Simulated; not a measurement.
Species: AlH, charge 0, multiplicity 1. SMILES: [AlH]
Geometry: optimised at B3LYP-D3(BJ)/def2-TZVP.

Quantity: vertical ionisation energy (to the doublet state of charge +1; each state is the SCF solution reached for its spin; for the singlet the Hartree-Fock reference is unstable and T1 is 0.014), in eV. Frozen core in correlated methods unless marked; unrestricted references for open shells; no spin-orbit coupling. No relativistic terms. Basis-set limits of correlation are two-point, X^-3; Hartree-Fock from the larger set.

| level | program | vertical ionisation energy (eV) |
|---|---|---|
| HF/aug-cc-pV(D+d)Z | unnamed code | 7.25 |
| HF/def2-SVPD | unnamed code | [?] |
| HF/def2-TZVPPD | unnamed code | 7.25 |
| CAM-B3LYP/def2-TZVPD | unnamed code | [?] |
| wB97M-V/def2-TZVPD | unnamed code | 8.20 |
| B2PLYP/def2-TZVPD | unnamed code | 8.13 |
| MP2/def2-TZVPPD | unnamed code | 8.05 |
| MP2/CBS(aug-cc-pV(T+d)Z,aug-cc-pV(Q+d)Z) | unnamed code | [?] |
| RI-MP2/def2-TZVPPD | unnamed code | 8.05 |
| RI-MP2/CBS(def2-TZVPPD,def2-QZVPPD) | unnamed code | 8.13 |
| SCS-MP2/def2-SVPD | unnamed code | [?] |
| CCSD/def2-QZVPPD | unnamed code | 8.26 |
| CCSD/CBS(def2-TZVPPD,def2-QZVPPD) | unnamed code | 8.28 |
| CCSD(T)/aug-cc-pV(D+d)Z | unnamed code | 8.20 |
| CCSD(T)/def2-SVPD | unnamed code | 8.16 |
| CCSD(T)/aug-cc-pV(T+d)Z | unnamed code | 8.28 |
| CCSD(T)/def2-TZVPPD | unnamed code | 8.27 |
| CCSD(T)/aug-cc-pV(Q+d)Z | unnamed code | 8.29 |
| CCSD(T)/def2-QZVPPD | unnamed code | 8.29 |
| CCSD(T)/CBS(def2-TZVPPD,def2-QZVPPD) | unnamed code | [?] |
| CCSD(T)/CBS(aug-cc-pV(T+d)Z,aug-cc-pV(Q+d)Z) | unnamed code | 8.30 |

Q: Complete the blanks.

A: 
- HF/def2-SVPD, vertical ionisation energy (eV): 7.24
- CAM-B3LYP/def2-TZVPD, vertical ionisation energy (eV): 8.23
- MP2/CBS(aug-cc-pV(T+d)Z,aug-cc-pV(Q+d)Z), vertical ionisation energy (eV): 8.12
- SCS-MP2/def2-SVPD, vertical ionisation energy (eV): 8.01
- CCSD(T)/CBS(def2-TZVPPD,def2-QZVPPD), vertical ionisation energy (eV): 8.31
